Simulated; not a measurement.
A set of 12 reactions (carbene extrusion), with CCSD(T)/CBS values in kJ/mol:

```csv
reaction,ΔE
`BC[SiH2]F` → `B[SiH2]F` + `[CH2]` (triplet),527.8
`CC(O)(F)CF` → `[CH2]` (triplet) + `CC(O)(F)F`,387.0
`C[C@H](F)[Si@H](F)Cl` → `FC[SiH](F)Cl` + `[CH2]` (triplet),449.2
`CC(F)S` → `[CH]F` + CH₃SH,388.0
`CC1(C)C=N1` → `CC1C=N1` + `[CH2]` (triplet),450.5
`F[CH](F)[AlH2]` → `[F][AlH2]` + `[CH]F`,123.8
`C[CH2][AlH][CH3]` → `[CH3][AlH][CH3]` + `[CH2]` (triplet),417.7
`CNC(C)=N` → `[CH2]` (triplet) + `CC(=N)N`,416.7
`O[SiH2]C(O)(F)F` → `F[C]F` + `O[SiH2]O`,116.0
`C[SiH2]B(O)O` → `[CH2]` (triplet) + `OB(O)[SiH3]`,478.7
`F[CH]([SiH3])[Al]([F])[Cl]` → `[CH]F` + `[F][Al]([SiH3])[Cl]`,354.9
`C[Se][AlH2]` → `[CH2]` (triplet) + `[AlH2][SeH]`,424.1
```

Gas-phase electronic energies from the program, PBE0-D4/def2-TZVP geometries. CBS: MP2 limit from def2 TZ/QZ plus the TZ coupled-cluster correction, frozen cores. This one scheme is used for every species. Functionals use def2-TZVPP. B3LYP here is the variant with VWN-RPA as its local correlation; programs differ in this. Triplets are unrestricted, without spin–orbit coupling. For Se outer-core shells are correlated without core-valence functions, which leaves a few kJ/mol of doubt a bond. Scalar relativity is left out up to krypton. One conformer a species, not always the lowest. Close contacts that the SMILES don't draw, and that count in the energies: Al···F 1.96 Å in `F[CH](F)[AlH2]`.

Give the mean, mean absolute and largest difference (level minus CCSD(T)/CBS, kJ/mol) for: PBE-D4, PBE0-D4, ωB97M-V, B2PLYP, PBE, PBE0, B3LYP, MP2/def2-TZVPP, SCS-MP2/def2-TZVPP, CCSD(T)/def2-TZVPP, HF/def2-QZVPP, SCS-MP2/def2-QZVPP, MP2/CBS(def2), CCSD/CBS(def2). (Estimate.)

The program gave:
```
             level    mean  mean absolute  largest
            PBE-D4    11.4           11.4     39.2
           PBE0-D4     6.5           10.8     33.8
           ωB97M-V     3.2            3.6     10.4
            B2PLYP    -7.4            7.8    -12.4
               PBE     4.6            6.6     34.1
              PBE0     0.6           12.7     29.4
             B3LYP   -15.0           15.0    -21.3
    MP2/def2-TZVPP     7.1            7.6     24.4
SCS-MP2/def2-TZVPP     1.5            2.3      5.4
CCSD(T)/def2-TZVPP    -9.9            9.9    -13.1
     HF/def2-QZVPP  -117.2          117.2   -155.1
SCS-MP2/def2-QZVPP     7.9            8.2     12.4
     MP2/CBS(def2)    17.0           17.0     33.1
    CCSD/CBS(def2)    -9.3            9.3    -12.6
```

The largest T1 diagnostic in the set is 0.018, for `[CH]F` (customary mark 0.02).

CCSD(T)/CBS is a level of theory with its own doubt, and the functionals carry their triple-zeta basis error, so these figures describe this set and don't rank the functionals.

Wall-clock times of runs on species here (3 to 13 atoms): PBE-D4/def2-TZVPP single point (27 runs), 0.4 to 7 s each; B97M-V/def2-TZVPP single point (22 runs), 0.9 to 17 s each; wB97M-V/def2-TZVPP single point (27 runs), 1.1 to 20 s each; MP2/def2-QZVPP single point (21 runs), 4.9 to 46 s each; PBE0-D4/def2-TZVP relaxation (27 runs), 1.4 s to 2.2 min each; PBE0-D4/def2-TZVP vibrational analysis (22 runs), 1.9 s to 4.3 min each. They ran on 2 to 4 threads of various AMD EPYC, Arm Neoverse and Intel Xeon processors (where recorded). Some hosts were shared, and the program was a development build.
